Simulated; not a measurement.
Ionisation ladder of astatine, from At XXIII to At XLIV. Each ion is in the ground configuration listed by NIST, and IE = E(next ion) - E(this ion). All-electron calculation, Dirac Kohn-Sham, exchange-only PBE, spin-unpolarised, spherical densities, finite nucleus; open shells fill j = l - 1/2 first; Fermi nuclear charge, rms radius 5.5391 fm. Program: a radial shooting solver on a logarithmic mesh with Libxc functionals.

| species | configuration | E (hartree) | IE, Delta-SCF (eV) | -e(HOMO) (eV) | HOMO | <r> HOMO (bohr) | IE, NIST (eV) | kind | error (eV) |
|---|---|---|---|---|---|---|---|---|---|
| At XXIII | [Kr] 4d10 4f14 5s2 5p1 | -22727.5589 | 619.36 | 604.17 | 5p1/2 | 0.748 | 630 | theory | -10.6 |
| At XXIV | [Kr] 4d10 4f14 5s2 | -22704.7977 | 703.20 | 687.40 | 5s1/2 | 0.720 | 720 | theory | -16.8 |
| At XXV | [Kr] 4d10 4f14 5s1 | -22678.9555 | 735.02 | 719.06 | 5s1/2 | 0.715 | 750 | theory | -15.0 |
| At XXVI | [Kr] 4d10 4f14 | -22651.9440 | 838.33 | 812.10 | 4f7/2 | 0.399 | 790 | theory | +48.3 |
| At XXVII | [Kr] 4d10 4f13 | -22621.1357 | 891.60 | 864.77 | 4f7/2 | 0.394 | 860 | theory | +31.6 |
| At XXVIII | [Kr] 4d10 4f12 | -22588.3702 | 946.02 | 918.62 | 4f7/2 | 0.388 | 920 | theory | +26.0 |
| At XXIX | [Kr] 4d10 4f11 | -22553.6045 | 1001.6 | 973.62 | 4f7/2 | 0.383 | 990 | theory | +11.6 |
| At XXX | [Kr] 4d10 4f10 | -22516.7965 | 1058.3 | 1029.8 | 4f7/2 | 0.378 | 1050 | theory | +8.3 |
| At XXXI | [Kr] 4d10 4f9 | -22477.9046 | 1116.1 | 1087.0 | 4f7/2 | 0.374 | 1120 | theory | -3.9 |
| At XXXII | [Kr] 4d10 4f8 | -22436.8878 | 1175.0 | 1145.4 | 4f7/2 | 0.369 | 1180 | theory | -5.0 |
| At XXXIII | [Kr] 4d10 4f7 | -22393.7057 | 1235.1 | 1204.9 | 4f7/2 | 0.365 | 1250 | theory | -14.9 |
| At XXXIV | [Kr] 4d10 4f6 | -22348.3182 | 1305.3 | 1274.3 | 4f5/2 | 0.357 | 1320 | theory | -14.7 |
| At XXXV | [Kr] 4d10 4f5 | -22300.3498 | 1367.9 | 1336.4 | 4f5/2 | 0.353 | 1380 | theory | -12.1 |
| At XXXVI | [Kr] 4d10 4f4 | -22250.0787 | 1431.7 | 1399.6 | 4f5/2 | 0.349 | 1450 | theory | -18.3 |
| At XXXVII | [Kr] 4d10 4f3 | -22197.4661 | 1496.4 | 1463.9 | 4f5/2 | 0.345 | 1510 | theory | -13.6 |
| At XXXVIII | [Kr] 4d10 4f2 | -22142.4729 | 1562.3 | 1529.2 | 4f5/2 | 0.341 | 1590 | theory | -27.7 |
| At XXXIX | [Kr] 4d10 4f1 | -22085.0610 | 1629.1 | 1595.5 | 4f5/2 | 0.337 | 1650 | theory | -20.9 |
| At XL | [Kr] 4d10 | -22025.1925 | 1946.8 | 1915.4 | 4d5/2 | 0.362 | 1948 | theory | -1.2 |
| At XLI | [Kr] 4d9 | -21953.6503 | 2009.8 | 1978.2 | 4d5/2 | 0.360 | 2007 | theory | +2.8 |
| At XLII | [Kr] 4d8 | -21879.7913 | 2073.4 | 2041.5 | 4d5/2 | 0.357 | 2071 | theory | +2.4 |
| At XLIII | [Kr] 4d7 | -21803.5940 | 2137.6 | 2105.4 | 4d5/2 | 0.355 | 2139 | theory | -1.4 |
| At XLIV | [Kr] 4d6 | -21725.0371 | 2202.4 | 2169.9 | 4d5/2 | 0.353 | 2203 | theory | -0.6 |

Reference values: NIST Atomic Spectra Database (exp. = measured, semi-emp. = semi-empirical, theory = theoretical value adopted there). The ionisation energy per charge of the ion left behind rises most, in proportion, at At XL ([Kr] 4d10), from 41.772 to 48.669 eV. Spin polarisation and multiplet splitting are left out, so open shells lie too high by an amount that depends on their filling.

Beside tabulated values, note that spin-unpolarised runs miss the spin-polarisation part of the exchange energy of open shells.

Cost: 23 timed runs behind this needed 0.1 to 0.14 s of wall time each (median 0.12 s), on one thread (processor not recorded).
